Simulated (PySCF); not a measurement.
## Vertical ionisation of several complexes

Computed with PySCF 2.14.0, PBE0, def2-SVP on the ligands and scalar-relativistic core potentials on the metal (def2; Stuttgart 1997 for actinides; CRENBL for Ra), no spin-orbit coupling, vacuum. One electron is taken off at the relaxed geometry; the lower of the one or two spin states computed is given. Charges are Mulliken's.

```csv
compound,state,point group,M–first ligand (Å),ionisation energy (eV),−ε(HOMO) (eV),state after,change of charge on M (e),spin on M after (e)
[Tl(CN)2]+,singlet,D∞h,2.026,18.07,15.91,doublet,0.18,-0.04
[BiF2]+,singlet,C2v,1.975,19.46,16.89,doublet,0.45,0.03
[PbI3(H2O)]+,singlet,Cs,2.721,13.60,11.93,doublet,0.00,-0.08
[WOCl3]+,singlet,C3v,1.659,17.80,15.76,doublet,0.05,-0.24
```

(1) What follows for compound [Hf(OH)3(H2O)]+, state singlet, point group C1, M–first ligand (Å) 1.894?

One start shape was tried for each compound. Distances are means of the shortest metal–ligand contacts. Open shells may have lower solutions than those found.

Answers

(1) ionisation energy (eV): 15.49, −ε(HOMO) (eV): 13.32, state after: doublet, change of charge on M (e): 0.21, spin on M after (e): -0.17.

Timing: 15 timed runs behind this (inputs of 3 to 10 atoms) took 0.8 s to 2.1 min of wall time each (median 7.2 s), on 2 threads of various Arm Neoverse and Intel Xeon processors. The hosts were shared with other jobs, which can slow a run.
